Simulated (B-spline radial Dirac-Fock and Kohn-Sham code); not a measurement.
## Neutral uranium: differential elastic cross section for electrons at 6.85 keV

Method: relativistic (Dirac) partial waves in the static field of the Dirac-Fock atom with Furness-McCarthy exchange, without polarisation or absorption potentials. Computed with a radial B-spline solver.

Input of the calculation (task.json; shells as n, l, electrons):

```json
{"items": [{
  "Z": 92,
  "q": 0,
  "cfg": [[1, 0, 2], [2, 0, 2], [2, 1, 6], [3, 0, 2], [3, 1, 6], [3, 2, 10], [4, 0, 2], [4, 1, 6], [4, 2, 10], [4, 3, 14], [5, 0, 2], [5, 1, 6], [5, 2, 10], [5, 3, 3], [6, 0, 2], [6, 1, 6], [6, 2, 1], [7, 0, 2]],
  "A": 238,
  "rrms": 5.8571,
  "do": "elastic",
  "energies": [[6850.0, 0]],
  "theta": [5, 10, 15, 20, 25, 30, 35, 40, 45, 50, 55, 60, 65, 70, 75, 80, 85, 90, 95, 100, 105, 110, 115, 120, 125, 130, 135, 140, 145, 150, 155, 160, 165, 170, 175]
}]}
```

Run with: `python xray2_run.py task.json out`

```
θ (°)  dσ/dΩ (a₀²/sr)  Sherman function
    5            39.1             0.000
   10            5.26            -0.001
   15            1.61            -0.004
   20           0.715             0.000
   25           0.374             0.011
   30           0.221             0.026
   35           0.143             0.033
   40          0.0990             0.022
   45          0.0720            -0.009
   50          0.0551            -0.053
   55          0.0445            -0.093
   60          0.0376            -0.113
   65          0.0329            -0.102
   70          0.0293            -0.062
   75          0.0263             0.002
   80          0.0233             0.077
   85          0.0203             0.157
   90          0.0173             0.232
   95          0.0143             0.294
  100          0.0116             0.326
  105         0.00940             0.302
  110         0.00795             0.192
  115         0.00744             0.000
  120         0.00803            -0.197
  125         0.00979            -0.314
  130          0.0127            -0.343
  135          0.0167            -0.321
  140          0.0215            -0.279
  145          0.0270            -0.233
  150          0.0327            -0.189
  155          0.0384            -0.150
  160          0.0437            -0.114
  165          0.0482            -0.083
  170          0.0517            -0.054
  175          0.0539            -0.026
```

The total elastic cross section is 5.71 a₀², the first transport cross section 0.330 a₀² and the second, weighted with (3/2) sin²θ, 0.444 a₀². The mean deflection is ⟨1 − cos θ⟩ = 0.0578, and 1.9 % of the collisions scatter beyond 90°.

On this grid of angles the cross section has a minimum near 115°.
